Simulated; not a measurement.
Reaction (ligand exchange at a B–N bond): `NBO` + `NCS` → `OBNCS` + NH₃

Calculated with an electronic-structure code (gas phase, PBE0-D4/def2-TZVP geometries, no zero-point term in ΔE). CCSD(T)/CBS is the MP2 limit (def2-TZVPP, def2-QZVPP) plus CCSD(T) − MP2 in def2-TZVPP, frozen cores. This one scheme is used for every species. DFT in def2-TZVPP. One conformer a species, not always the lowest.

```tsv
level	ΔE (kcal/mol)
ωB97X-V	-1.4
ωB97M-V	-1.5
B2PLYP	-1.0
PBE0	-0.9
CCSD(T)/def2-TZVPP	-2.0
HF/def2-QZVPP	2.0
MP2/def2-QZVPP	-2.0
HF/CBS(def2)	2.1
```

Problem. What does CCSD(T)/CBS give? (An estimate is asked.)

Solution. Computed: -1.8 kcal/mol. The listed levels differ from it by 0.4, 0.3, 0.8, 0.9, -0.2, 3.8, -0.2, 3.9 kcal/mol.

Largest T1 diagnostic among the species: 0.012.

The D4 term adds −1.9 kcal/mol with B3LYP and −1.0 kcal/mol with PBE0; it sums over pairs of atoms, weighted by their polarisabilities, and B3LYP, whose exchange is more repulsive, gets the larger term. In def2-TZVPP, CCSD(T) changes the Hartree–Fock value by −3.9 kcal/mol (the triples alone add −0.8 kcal/mol) and MP2 changes it by −4.1 kcal/mol.

B3LYP here is the variant with VWN-RPA as its local correlation; programs differ in this.

CCSD(T)/CBS has its own doubt, a few kJ/mol and more with outer-core shells, so smaller differences from it don't rank the levels.

Wall-clock times of runs on species here (4 to 11 atoms): PBE0-D4/def2-TZVPP single point (4 runs), 0.46 to 2.1 s each on 2 to 4 threads; PBE0-D4/def2-TZVP vibrational analysis (3 runs), 7.5 to 62 s each on 2 threads. They ran on AMD EPYC 7R13 or Arm Neoverse V2 (where recorded). Some hosts were shared with other jobs. The program was a development build.
